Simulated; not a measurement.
Question: Coulomb parameter of the 4f shell of the holmium ion Ho+ in the model configuration [Xe] 4f10 6s1 6p1, as a second difference U = [E(n + 0.5) + E(n - 0.5) - 2 E(n)] / (0.5)^2 with all orbitals relaxed. "Bare": the charge of the atom changes with n. "Screened": the 6p shell takes up the change at fixed total charge, which measures U(4f,4f) + U(6p,6p) - 2 U(4f,6p). All-electron calculation, Dirac Kohn-Sham, PBE, spin-unpolarised, spherical densities, finite nucleus; open shells are shared between the two j in proportion to 2j + 1; Fermi nuclear charge, rms radius 5.2022 fm. Program: a radial shooting solver on a logarithmic mesh with Libxc functionals. Estimate both.

Answer: U(bare) = 16.741 eV, U(screened by 6p) = 9.064 eV, against the Slater integral F0(4f,4f) = 31.969 eV with frozen orbitals.

Timing: 5 timed runs behind this needed 0.25 to 0.35 s of wall time each (median 0.3 s), on one thread (processor not recorded).
